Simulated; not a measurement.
Results at the PBE0-D4/def2-TZVP geometry: LUMO energy (PBE0/def2-TZVPP) 0.14 eV; LUMO energy (B3LYP/def2-TZVPP) -0.07 eV; HOMO–LUMO gap (B3LYP/def2-TZVPP) 6.91 eV.

Each molecule was computed in one conformer, which needn't be the lowest.

Problem. Which molecule gave them?
A. `C#C[SiH2]CC`
B. `CC#CC[SiH3]`
C. `CCC1=C[SiH2]1`
D. `CC(F)(F)C=O`

Solution. C. The others give `CC(F)(F)C=O`: -1.64, -1.94, 6.01; `C#C[SiH2]CC`: -0.02, -0.24, 7.56; `CC#CC[SiH3]`: 0.61, 0.36, 7.12.

B3LYP here is the variant with VWN-RPA as its local correlation; programs differ in this.

Wall time of a run on species here: PBE0-D4/def2-TZVP vibrational analysis, 3.1 min. It ran on 4 threads of Arm Neoverse V1. Shared host; development build.
